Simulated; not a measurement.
Reactions of FH8NSi3 (`N[SiH2][SiH](F)[SiH3]`).

Isolated molecules relaxed with PBE0-D4/def2-TZVP; ΔE leaves out vibrations. CCSD(T)/CBS is the MP2 limit (def2-TZVPP, def2-QZVPP) plus CCSD(T) − MP2 in def2-TZVPP, frozen cores. This one scheme is used for every species. DFT in def2-TZVPP. For Ga, Sc, Se outer-core shells are correlated without core-valence functions, which leaves a few kJ/mol of doubt a bond. Scalar relativity is left out up to krypton. One conformer a species, not always the lowest.

```csv
reaction,ωB97X-V (eV),PBE-D4 (eV),CCSD(T)/CBS(def2) (eV)
`N[SiH2][SiH](F)[SiH3]` + `C=[N][GaH][CH3]` → `[CH3][GaH]/[N]=C\[SiH3]` + `N[SiH2][SiH2]F`,0.11,0.20,0.08
`N[SiH2][SiH](F)[SiH3]` + `F[SiH2][SiH3]` → `F[SiH]([SiH3])[SiH3]` + `N[SiH2][SiH2]F`,-0.01,0.01,0.00
`N[SiH2][SiH](F)[SiH3]` + CH₃OH → `CO[SiH](F)[SiH3]` + `N[SiH3]`,-1.24,-0.97,-1.24
`N[SiH2][SiH](F)[SiH3]` + `[OH][Sc]([Cl])[Cl]` → `[SiH3][O][Sc]([Cl])[Cl]` + `N[SiH2][SiH2]F`,-1.09,-0.83,-1.16
`N[SiH2][SiH](F)[SiH3]` + `C=[Se]` → `[SiH3]C=[Se]` + `N[SiH2][SiH2]F`,-0.01,0.11,-0.04
`N[SiH2][SiH](F)[SiH3]` + `CCO[SiH2]C` → `C[SiH2]O[SiH2]N` + `CC[SiH](F)[SiH3]`,-2.19,-1.97,-2.29
`N[SiH2][SiH](F)[SiH3]` + `N[SiH3]` → `N[SiH2][SiH2]N` + `F[SiH2][SiH3]`,0.00,0.04,0.01
`N[SiH2][SiH](F)[SiH3]` + `C=N` → `C=N[SiH2]N` + `F[SiH2][SiH3]`,-0.57,-0.38,-0.58
`N[SiH2][SiH](F)[SiH3]` + `C[SiH2]N` → `C[SiH](N)[SiH2]N` + `F[SiH2][SiH3]`,0.01,0.04,0.01
`N[SiH2][SiH](F)[SiH3]` + PH₃ → `F[SiH]([SiH3])P` + `N[SiH3]`,-0.30,-0.24,-0.33
```

Largest T1 diagnostic: 0.015, for `[CH3][GaH]/[N]=C\[SiH3]`.

Wall times of runs on species here (4 to 15 atoms): PBE0-D4/def2-TZVPP single point (23 runs), 0.55 to 6.5 s each on 2 to 4 threads, plus one NVIDIA H100 GPU for 3 of the runs; PBE0-D4/def2-TZVP vibrational analysis (17 runs), 8.5 s to 4.4 min each on 2 to 4 threads. They ran on various AMD EPYC, Arm Neoverse and Intel Xeon processors (where recorded). Some hosts and some GPUs were shared, and the program was a development build.
